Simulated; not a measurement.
Several settings on one geometry of Ce(OMe)3 (C₃H₉CeO₃) (that of the charge 0 doublet, PBE-D4/def2-SVP). The program on 4 threads of Intel Xeon Platinum 8375C on a shared host; times are rough.

Cartesian coordinates in Å:
```
Ce 0.433 -0.674 -1.057
O 2.118 -0.048 0.061
C 3.020 0.484 0.977
H 3.719 1.216 0.501
H 3.655 -0.306 1.448
H 2.508 1.024 1.811
O -0.676 1.016 -1.670
C -1.465 2.154 -1.801
H -1.675 2.393 -2.872
H -0.978 3.059 -1.360
H -2.457 2.041 -1.297
O -0.804 -1.903 0.135
C -1.655 -2.482 1.070
H -1.109 -3.148 1.783
H -2.445 -3.109 0.585
H -2.189 -1.717 1.687
```

Totals from different functionals, basis sets or treatments of relativity can't be compared as stabilities.

In the def2 sets Ce takes a core potential; there is no spin–orbit coupling. B3LYP takes the VWN-RPA correlation. With an open 4f shell the SCF may have ended on a state above the lowest.

The spins typed aren't always the lowest for that charge.

(1) Give the basis size and estimate the energy, ⟨S²⟩, dipole and time of these runs.

```
run                         method  charge    state                                                                                     further keys
  1         UKS revPBE/def2-mTZVPP       0  doublet  final_grid: {core_spheres: 8, valence_spheres: 7, degree: 23}; scf: {lower_state_search: light}
  2  UKS BHLYP-D3(BJ)-ATM/def2-SVP       0  quartet                                                                                     forces asked
  3    UKS B3LYP-D3(BJ)/def2-mTZVP       0  doublet                                                                                                –
  4          UKS r2SCAN0/def2-TZVP       0  doublet                                        scf: {omitted_lower_state_checks: [starts]}; forces asked
```

Answers

(1) 
```tsv
run	functions	energy (Eh)	⟨S²⟩	dipole (D)	wall time
1	243	-820.6568	0.75	–	1.7 min
2	207	-819.8420	3.76	6.95	1.9 min
3	225	-820.8309	0.75	–	72 s
4	333	-820.5539	0.75	3.23	3.4 min
```
